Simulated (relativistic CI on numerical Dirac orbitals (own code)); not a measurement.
## Calculated levels, Cm3+

These numbers are calculated, not measured: Dirac-Coulomb-Breit CI, orbitals from a KLI potential per configuration, model QED (radiative potential, 1s self-energy scaled to tabulated hydrogen-like ionisation energies), valence Slater integrals scaled by 0.8 (own radial code, finite nucleus).

Configuration list (outside the closed core [Rn]): 5f⁷.

The lowest level is 5f⁷ ⁸S°7/2, with 80 % of that term; Hund's rules for 5f⁷ give ⁸S° with J = 7/2, in agreement.

| No. | Configuration | Term | J | E (cm⁻¹) | % | Next component (%) | jj configuration (%) |
| --- | --- | --- | --- | --- | --- | --- | --- |
| 1 | 5f⁷ | ⁸S° | 7/2 | 0.0 | 80 | 17 ⁶P° | 5f5/2^4 5f7/2^3 (36) |
| 2 | 5f⁷ | ⁴D° | 7/2 | 17542.6 | 19 | 14 ⁶P° | 5f7/2 (66) |
| 3 | 5f⁷ | ⁶P° | 5/2 | 20742.7 | 47 | 30 ⁶D° | 5f5/2^5 5f7/2^2 (48) |
| 4 | 5f⁷ | ⁶I° | 7/2 | 21617.9 | 45 | 24 ⁴H° | 5f5/2^5 5f7/2^2 (60) |
| 5 | 5f⁷ | ⁶P° | 3/2 | 22826.0 | 62 | 23 ⁶D° | 5f5/2^4 5f7/2^3 (46) |
| 6 | 5f⁷ | ⁶I° | 9/2 | 22986.0 | 53 | 22 ⁴H° | 5f5/2^5 5f7/2^2 (63) |
| 7 | 5f⁷ | ⁶I° | 17/2 | 24391.1 | 69 | 23 ⁴K° | 5f5/2^5 5f7/2^2 (42) |
| 8 | 5f⁷ | ⁶I° | 11/2 | 24875.3 | 72 | 15 ⁴H° | 5f5/2^4 5f7/2^3 (45) |
| 9 | 5f⁷ | ⁶I° | 13/2 | 25728.1 | 76 | 8 ⁴H° | 5f5/2^4 5f7/2^3 (42) |
| 10 | 5f⁷ | ⁶I° | 15/2 | 26008.0 | 80 | 13 ⁴K° | 5f5/2^4 5f7/2^3 (50) |
| 11 | 5f⁷ | ⁶D° | 9/2 | 26582.4 | 49 | 16 ⁶I° | 5f5/2^4 5f7/2^3 (65) |
| 12 | 5f⁷ | ⁶D° | 7/2 | 28875.8 | 35 | 21 ⁴D° | 5f5/2^5 5f7/2^2 (40) |
| 13 | 5f⁷ | ⁶D° | 1/2 | 30658.2 | 91 | 4 ⁴P° | 5f5/2^4 5f7/2^3 (48) |
| 14 | 5f⁷ | ⁶I° | 7/2 | 30728.5 | 23 | 14 ⁶P° | 5f5/2^4 5f7/2^3 (42) |
| 15 | 5f⁷ | ⁶P° | 5/2 | 31039.8 | 34 | 15 ⁶G° | 5f5/2^3 5f7/2^4 (33) |
| 16 | 5f⁷ | ⁶D° | 5/2 | 31291.8 | 35 | 22 ⁴D° | 5f5/2^4 5f7/2^3 (40) |
| 17 | 5f⁷ | ⁶D° | 3/2 | 31344.1 | 57 | 23 ⁶P° | 5f5/2^4 5f7/2^3 (46) |
| 18 | 5f⁷ | ⁶G° | 11/2 | 32868.4 | 33 | 28 ⁶F° | 5f5/2^4 5f7/2^3 (46) |
| 19 | 5f⁷ | ⁶G° | 9/2 | 33613.0 | 28 | 16 ⁶D° | 5f5/2^5 5f7/2^2 (48) |
| 20 | 5f⁷ | ⁴N° | 17/2 | 33743.7 | 34 | 27 ²M° | 5f5/2^5 5f7/2^2 (47) |
| 21 | 5f⁷ | ⁶G° | 3/2 | 34014.1 | 35 | 25 ⁴F° | 5f5/2^4 5f7/2^3 (61) |
| 22 | 5f⁷ | ⁴H° | 13/2 | 35794.4 | 24 | 20 ⁶G° | 5f5/2^5 5f7/2^2 (53) |
| 23 | 5f⁷ | ⁴G° | 11/2 | 36214.2 | 24 | 15 ²H° | 5f5/2^5 5f7/2^2 (55) |
| 24 | 5f⁷ | ⁴G° | 9/2 | 36221.8 | 25 | 16 ⁶I° | 5f5/2^3 5f7/2^4 (38) |
| 25 | 5f⁷ | ⁶G° | 13/2 | 36679.6 | 38 | 24 ⁶H° | 5f5/2^4 5f7/2^3 (47) |
| 26 | 5f⁷ | ⁶G° | 7/2 | 36702.5 | 34 | 13 ⁶D° | 5f5/2^4 5f7/2^3 (53) |
| 27 | 5f⁷ | ⁴D° | 1/2 | 37205.4 | 48 | 47 ⁶F° | 5f5/2^4 5f7/2^3 (46) |
| 28 | 5f⁷ | ⁴F° | 7/2 | 37877.6 | 25 | 24 ⁴G° | 5f5/2^4 5f7/2^3 (48) |
| 29 | 5f⁷ | ⁴N° | 19/2 | 38106.5 | 53 | 21 ⁴L° | 5f5/2^4 5f7/2^3 (89) |
| 30 | 5f⁷ | ⁴N° | 23/2 | 38807.8 | 64 | 25 ²O° | 5f5/2^4 5f7/2^3 (84) |
| 31 | 5f⁷ | ⁴L° | 13/2 | 38924.7 | 35 | 29 ⁴H° | 5f5/2^4 5f7/2^3 (78) |
| 32 | 5f⁷ | ⁶G° | 5/2 | 39198.4 | 26 | 24 ⁴G° | 5f5/2^4 5f7/2^3 (62) |
| 33 | 5f⁷ | ⁴L° | 15/2 | 39551.5 | 39 | 20 ⁴K° | 5f5/2^3 5f7/2^4 (35) |
| 34 | 5f⁷ | ⁴N° | 21/2 | 40238.2 | 76 | 10 ²O° | 5f5/2^4 5f7/2^3 (62) |
| 35 | 5f⁷ | ⁴K° | 11/2 | 40242.4 | 38 | 18 ²I° | 5f5/2^4 5f7/2^3 (76) |
| 36 | 5f⁷ | ⁶H° | 15/2 | 40363.3 | 31 | 28 ⁴I° | 5f5/2^4 5f7/2^3 (64) |
| 37 | 5f⁷ | ⁴H° | 7/2 | 40530.3 | 40 | 12 ²G° | 5f5/2^4 5f7/2^3 (49) |
| 38 | 5f⁷ | ⁶G° | 9/2 | 40625.4 | 21 | 21 ⁴G° | 5f5/2^4 5f7/2^3 (48) |
| 39 | 5f⁷ | ⁶G° | 3/2 | 40661.5 | 34 | 33 ⁶F° | 5f5/2^4 5f7/2^3 (45) |
| 40 | 5f⁷ | ⁶F° | 5/2 | 40715.0 | 23 | 22 ⁶G° | 5f5/2^4 5f7/2^3 (42) |
| 41 | 5f⁷ | ⁴N° | 17/2 | 41300.8 | 37 | 28 ⁴L° | 5f5/2^3 5f7/2^4 (62) |
| 42 | 5f⁷ | ⁴G° | 11/2 | 41419.1 | 29 | 29 ⁴H° | 5f5/2^4 5f7/2^3 (72) |
| 43 | 5f⁷ | ⁴F° | 5/2 | 41514.2 | 25 | 23 ⁶H° | 5f5/2^3 5f7/2^4 (43) |
| 44 | 5f⁷ | ⁶H° | 9/2 | 41636.3 | 20 | 16 ⁴H° | 5f5/2^4 5f7/2^3 (49) |
| 45 | 5f⁷ | ⁴H° | 9/2 | 42404.3 | 43 | 16 ⁴I° | 5f5/2^4 5f7/2^3 (59) |

Energies count from the lowest computed level; ° marks odd parity. Filled j subshells are mostly left out of the jj labels.

The mean weight of the leading LS term, summed over parents, in these 45 levels is 42 %, and that of the leading jj configuration (from the same eigenvectors) 53 %, so jj coupling describes them better and the LS labels are nominal.

One configuration and one scale for all Slater integrals: terms of lower spin can come out thousands of cm⁻¹ low, and their order can be wrong.

LS names give the leading component of a level, which can be under half, so a name can repeat, a term be missing and a line seem to break the LS rules.

Timing: the run behind this took 0.29 s (wall time) on one thread (processor not recorded).
